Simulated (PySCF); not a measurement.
# CH5NOZn

The system: CH5NOZn, a small molecule; neutral, singlet. The structure, one conformer, was relaxed in the gas phase by PBE0-D3(BJ)/def2-SVP. No frequency run checks that it is a minimum.

SMILES: C[NH][Zn][OH]

Coordinates in Å:
```
O1      0.033   -2.681   -1.549
Zn2     0.134   -1.033   -0.912
N3      0.459    0.597   -0.206
C4     -0.010    1.065    1.072
H5     -0.813   -2.910   -1.946
H6      0.643    1.363   -0.846
H7     -0.078    0.232    1.793
H8     -1.011    1.548    1.061
H9      0.687    1.796    1.525
```

Shieldings: GIAO PBE0/pcSseg-2. Shifts are against computed references at the same level: C TMS (σ 184.1 ppm), H TMS (σ 31.24 ppm). Core levels by delta-SCF with SCAN, pcX-2 on the ionised atom and pcseg-1 elsewhere, spin-free X2C; from the vacuum level, for chosen atoms.

Give the shieldings and core levels atom by atom.


```csv
atoms,bonded to,σ (ppm),δ (ppm),core level (eV)
O1,1 Zn + 1 H,337.6,-,1s 537.31
Zn2,1 N + 1 O,1570.8,-,-
N3,1 C + 1 Zn + 1 H,256.4,-,1s 403.91
C4,1 N + 3 H,146.3,37.8,1s 291.35
H5,1 O,31.11,0.13,-
H6,1 N,31.29,-0.04,-
H7 H8 H9,1 C,28.22,3.02,-
```

Values are those of this one static structure, with the three H of a rotating XH3 group averaged; atoms that internal rotation interchanges would show their mean in an NMR spectrum.

By CAM-B3LYP/def2-SVPD (TDDFT singlets, Tamm-Dancoff triplets, ionisation by delta-SCF), where does absorption start, and what does vertical ionisation take?

The lowest singlet lies at 4.50 eV (f 0.033), the strongest of the first 6 at 6.98 eV (f 0.077), the lowest triplet at 4.06 eV; vertical ionisation takes 8.58 eV.

Timing: 3 timed runs behind this (inputs of 9 atoms) needed 17 to 56 s of wall time each, on one thread of Arm Neoverse V1. Of these: TDDFT CAM-B3LYP/def2-SVPD, 49 s; PBE0/pcSseg-2 NMR shielding, 56 s. Each time covers all that its run computed. The hosts were shared with other jobs.
